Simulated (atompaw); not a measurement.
PBE PAW (atompaw) dataset for Nb (Z = 41), scalar-relativistic all-electron reference.

Nb, PAW, made with atompaw 4.2.0.5 (PBE, scalar-relativistic). Core [Ar] 3d10 4s2, reference 4p6 4d4 5s0.75 5p0.25. Waves: 5s (bound): rc 2.60 bohr; 5s channel at 0.4 Ry: rc 2.60 bohr; 4p (bound): rc 1.90 bohr; 5p (bound): rc 2.60 bohr; 4d (bound): rc 2.25 bohr; 4d channel at 4.4 Ry: rc 2.60 bohr. Local part: bessel scheme, radius 1.90 bohr. Core correction: smooth core density matched at 2.45 bohr. Augmentation charge: gaussian compensation charge, radius 2.35 bohr; PAW radius 2.60 bohr; waves and projectors: custom rrkj vanderbiltortho.

All-electron outer shells of the reference configuration (PBE, scalar-relativistic, ld1.x):

```csv
shell,level (eV),outermost node (bohr),outermost maximum (bohr)
3d,-196.61,–,0.33
4s,-58.72,0.53,1.04
4p,-34.85,0.54,1.12
5s,-4.20,1.41,3.08
4d,-3.34,0.55,1.49
5p,-1.29,1.62,4.21
```

What the tests gave:

```json
{
 "Cutoffs needed": "25 Ry and 40 Ry (the cutoffs (Ry, on a coarse ladder) from which the occupation-weighted sum of valence levels, in a spherical-Bessel basis at the reference potential, stays within 10 and 1 mRy of its value at 400 Ry)",
 "Ghost test": "ghost state, extra bound levels that the all-electron valence spectrum of the same l lacks: s at -17.0 eV; a true bound ghost makes a file unfit for plane-wave use (spherical-Bessel basis up to 400 Ry, 20 bohr box)",
 "Lowest eigenvalue of the overlap operator": "0.52 (p channel)",
 "Overlap eigenvalues printed by atompaw (projector basis)": "0.588, 0.595, 0.815, 69.9, 456, 1.79e+03",
 "Share of each valence orbital outside the PAW sphere": "5s 79 %, 4p 2 %, 5p 94 %, 4d 28 %"
}
```

Generation and tests took about 4.6 s on one core of a shared server CPU.
